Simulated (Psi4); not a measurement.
CH4N (SMILES C[NH]), doublet, at a GFN2-xTB geometry.

Input for Psi4:
```
memory 2 GB

molecule {
0 2
C     0.05090308    0.60657921    0.04088531
N     0.00214245   -0.78641762    0.06273665
H    -0.95624751    1.05804230    0.01396982
H    -0.49330169   -1.14841740   -0.75166274
H     0.58554129    0.96413175    0.92219723
H     0.54359232    0.99169139   -0.86897269
}

set {
  basis def2-tzvp
  reference uhf
  freeze_core true
}

energy('mp2')
print_variables()
```

### Question
What does this run give for the SCF-reference <S^2>, MP2 correlation energy, total energy?

### Answer

```
Quantity                      Value
----------------------  -----------
SCF-reference <S^2>           0.762
MP2 correlation energy   -0.3427 Eh
total energy            -94.9735 Eh
```

These values belong to the state on which the SCF converged, which isn't shown to be the lowest.
